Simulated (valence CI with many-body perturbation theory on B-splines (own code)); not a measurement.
Bk¹⁵⁺: electric-dipole lines

Computed by valence CI with perturbative core correlation (CI+MBPT): four valence electrons over a frozen Dirac-Fock core [Xe] 4f14 5d10, radial functions for each j: 8 s, 8 p, 9 d, 9 f, 6 g, 3 h, 2 i, with the one-electron correlation potential Σ1 (screened to all orders), the two-electron term Σ2, the three-electron term Σ3, Breit, model QED; selected single and double excitations, second order for the rest (own B-spline code, finite nucleus).

No measured levels were compared; by estimate terms of the open shell hold to a few per cent of their energy, and close levels can change places; configurations with another count of f electrons can be misplaced by thousands of cm⁻¹. Core correlation moves these levels by up to 31000 cm⁻¹, and in measured spectra 5 to 20 % of such shifts remained as error; rates that hang on mixing are uncertain with them.

Lines 51 to 100 of 226 in falling wavelength, among levels below 315470 cm⁻¹, chosen from the strongest by gf and those to the six lowest levels. Wavelengths and rates use the calculated energies, so an error of 2000 cm⁻¹ moves a line at 48.46 nm by 0.97 % and its rate by three times that or more. Electric multipoles are in the length gauge, E1 and E2 with the static RPA response of the core. Weak lines are less certain than strong ones. Lines between different terms over intervals too small for the method are left out, as are lines whose strength nearly cancels. Where a level lies close to another of its J and parity, the split of strength between their lines is uncertain. The highest levels of a list are the least certain.

Levels are named by their leading jj configuration (3d3/2^4 stands for four electrons in 3d with j = 3/2), which in mixed levels can hold well under half, so a name can repeat and another be missing. Letters in brackets count levels of one name in rising energy.

```
λ vac (nm)                           Upper                   Lower   A (s⁻¹)  S (a.u.) with core polarisation  S without
     48.46          (5f5/2^2 6s 6p1/2) J=4  (5f7/2 6s^2 6p1/2) J=4  4.13e+06                         2.09e-03   3.02e-03
     48.32  (5f5/2 5f7/2 6s 6p1/2) J=6 [a]  (5f5/2 5f7/2 6s^2) J=5  9.80e+08                         7.09e-01   1.04e+00
     48.26  (5f5/2 5f7/2 6s 6p1/2) J=5 [c]      (5f7/2^2 6s^2) J=6  1.56e+07                         9.53e-03   1.41e-02
     48.18          (5f5/2^2 6s 6p1/2) J=4  (5f7/2 6s^2 6p1/2) J=3  7.84e+06                         3.90e-03   5.78e-03
     48.18  (5f5/2 5f7/2 6s 6p1/2) J=2 [b]  (5f5/2 5f7/2 6s^2) J=2  3.35e+08                         9.26e-02   1.36e-01
     48.09  (5f5/2 5f7/2 6s 6p1/2) J=2 [a]  (5f5/2 5f7/2 6s^2) J=3  3.59e+08                         9.85e-02   1.45e-01
     48.05  (5f5/2 5f7/2 6s 6p1/2) J=6 [d]  (5f5/2 5f7/2 6s^2) J=6  3.01e+08                         2.14e-01   3.14e-01
     48.00          (5f5/2^2 5f7/2 6s) J=6  (5f5/2 5f7/2 6s^2) J=6  4.68e+07                         3.32e-02   4.86e-02
     47.98      (5f5/2^2 6s 6p1/2) J=1 [a]      (5f5/2^2 6s^2) J=2  1.87e+09                         3.05e-01   4.49e-01
     47.84  (5f5/2 5f7/2 6s 6p1/2) J=5 [b]  (5f5/2 5f7/2 6s^2) J=4  9.76e+08                         5.80e-01   8.50e-01
     47.83      (5f5/2^2 6s 6p1/2) J=1 [b]  (5f5/2 5f7/2 6s^2) J=2  5.72e+07                         9.28e-03   1.35e-02
     47.75      (5f5/2^2 6s 6p1/2) J=1 [b]      (5f5/2^2 6s^2) J=0  1.46e+09                         2.35e-01   3.45e-01
     47.64  (5f5/2 5f7/2 6s 6p1/2) J=2 [c]  (5f5/2 5f7/2 6s^2) J=2  4.90e+08                         1.31e-01   1.92e-01
     47.62  (5f5/2 5f7/2 6s 6p1/2) J=3 [c]  (5f5/2 5f7/2 6s^2) J=2  4.12e+08                         1.54e-01   2.26e-01
     47.61  (5f5/2 5f7/2 6s 6p1/2) J=4 [c]  (5f5/2 5f7/2 6s^2) J=4  4.16e+08                         1.99e-01   2.93e-01
     47.58      (5f5/2^2 6s 6p1/2) J=2 [b]      (5f5/2^2 6s^2) J=2  1.67e+09                         4.44e-01   6.52e-01
     47.43          (5f7/2^2 6s 6p1/2) J=2  (5f5/2 5f7/2 6s^2) J=1  3.95e+08                         1.04e-01   1.53e-01
     47.31      (5f5/2 5f7/2 6s 6p1/2) J=7      (5f7/2^2 6s^2) J=6  1.87e+09                         1.47e+00   2.15e+00
     47.28  (5f5/2 5f7/2 6s 6p1/2) J=4 [c]  (5f5/2 5f7/2 6s^2) J=3  5.09e+08                         2.39e-01   3.50e-01
     47.26  (5f5/2 5f7/2 6s 6p1/2) J=3 [d]      (5f7/2^2 6s^2) J=4  8.46e+07                         3.08e-02   4.58e-02
     47.18      (5f5/2^2 6s 6p1/2) J=3 [a]      (5f5/2^2 6s^2) J=4  5.88e+08                         2.13e-01   3.14e-01
     47.12  (5f5/2 5f7/2 6s 6p1/2) J=5 [c]  (5f5/2 5f7/2 6s^2) J=4  4.84e+08                         2.75e-01   4.03e-01
     47.04  (5f5/2 5f7/2 6s 6p1/2) J=5 [d]      (5f7/2^2 6s^2) J=4  1.10e+07                         6.23e-03   9.18e-03
     46.90          (5f5/2 6s 6p1/2^2) J=2  (5f5/2 6s^2 6p1/2) J=2  9.21e+08                         2.35e-01   3.48e-01
     46.86  (5f5/2 5f7/2 6s 6p1/2) J=4 [d]  (5f5/2 5f7/2 6s^2) J=4  4.65e+08                         2.13e-01   3.13e-01
     46.68  (5f5/2 5f7/2 6s 6p1/2) J=3 [a]      (5f5/2^2 6s^2) J=4  1.32e+08                         4.64e-02   6.83e-02
     46.67  (5f5/2 5f7/2 6s 6p1/2) J=1 [b]  (5f5/2 5f7/2 6s^2) J=2  1.76e+09                         2.65e-01   3.90e-01
     46.54  (5f5/2 5f7/2 6s 6p1/2) J=4 [d]  (5f5/2 5f7/2 6s^2) J=3  3.29e+08                         1.47e-01   2.16e-01
     46.40  (5f5/2 5f7/2 6s 6p1/2) J=3 [b]  (5f5/2 5f7/2 6s^2) J=4  2.34e+08                         8.09e-02   1.19e-01
     46.38  (5f5/2 5f7/2 6s 6p1/2) J=6 [c]      (5f7/2^2 6s^2) J=6  5.53e+08                         3.54e-01   5.19e-01
     46.30          (5f7/2^2 6s 6p1/2) J=5      (5f7/2^2 6s^2) J=4  1.79e+09                         9.66e-01   1.41e+00
     46.30  (5f5/2 5f7/2 6s 6p1/2) J=3 [d]  (5f5/2 5f7/2 6s^2) J=2  1.33e+09                         4.58e-01   6.71e-01
     46.27      (5f5/2^2 6s 6p1/2) J=3 [b]      (5f5/2^2 6s^2) J=2  1.28e+09                         4.38e-01   6.42e-01
     46.27  (5f5/2 5f7/2 6s 6p1/2) J=6 [b]  (5f5/2 5f7/2 6s^2) J=5  7.78e+08                         4.95e-01   7.24e-01
     46.26  (5f5/2 5f7/2 6s 6p1/2) J=4 [e]  (5f5/2 5f7/2 6s^2) J=4  4.65e+08                         2.04e-01   3.00e-01
     46.17  (5f5/2 5f7/2 6s 6p1/2) J=4 [a]      (5f5/2^2 6s^2) J=4  1.05e+09                         4.61e-01   6.77e-01
     46.14  (5f5/2 5f7/2 6s 6p1/2) J=5 [b]  (5f5/2 5f7/2 6s^2) J=5  6.96e+08                         3.71e-01   5.45e-01
     46.08  (5f5/2 5f7/2 6s 6p1/2) J=3 [b]  (5f5/2 5f7/2 6s^2) J=3  1.48e+09                         5.00e-01   7.33e-01
     46.03          (5f7/2 6s 6p1/2^2) J=3      (5f5/2^2 6s^2) J=4  1.20e+09                         4.05e-01   5.98e-01
     46.01  (5f5/2 5f7/2 6s 6p1/2) J=5 [a]      (5f5/2^2 6s^2) J=4  5.70e+08                         3.01e-01   4.40e-01
     46.00          (5f7/2^2 6s 6p1/2) J=2  (5f5/2 5f7/2 6s^2) J=2  1.88e+08                         4.51e-02   6.63e-02
     45.95  (5f5/2 5f7/2 6s 6p1/2) J=4 [e]  (5f5/2 5f7/2 6s^2) J=3  4.73e+08                         2.04e-01   2.99e-01
     45.93  (5f5/2 5f7/2 6s 6p1/2) J=4 [c]  (5f5/2 5f7/2 6s^2) J=5  1.49e+08                         6.39e-02   9.39e-02
     45.83          (5f5/2 6s 6p1/2^2) J=3  (5f5/2 6s^2 6p1/2) J=2  1.81e+09                         6.02e-01   8.91e-01
     45.58          (5f7/2 6s 6p1/2^2) J=4  (5f7/2 6s^2 6p1/2) J=4  1.65e+09                         6.95e-01   1.03e+00
     45.57  (5f5/2 5f7/2 6s 6p1/2) J=4 [b]      (5f5/2^2 6s^2) J=4  5.67e+08                         2.38e-01   3.51e-01
     45.48  (5f5/2 5f7/2 6s 6p1/2) J=5 [c]  (5f5/2 5f7/2 6s^2) J=5  1.57e+09                         8.01e-01   1.18e+00
     45.46  (5f5/2 5f7/2 6s 6p1/2) J=4 [f]  (5f5/2 5f7/2 6s^2) J=4  1.53e+08                         6.39e-02   9.38e-02
     45.39          (5f5/2^2 6s 6p1/2) J=5  (5f7/2 6s^2 6p1/2) J=4  6.24e+07                         3.17e-02   4.64e-02
     45.39      (5f5/2^2 6s 6p1/2) J=2 [a]  (5f7/2 6s^2 6p1/2) J=3  2.72e+02                         6.28e-08   5.03e-08
```

Timing: the calculation behind this took 15 min of wall time on one thread of Arm Neoverse N1. The host was shared with other jobs, which can slow a run.
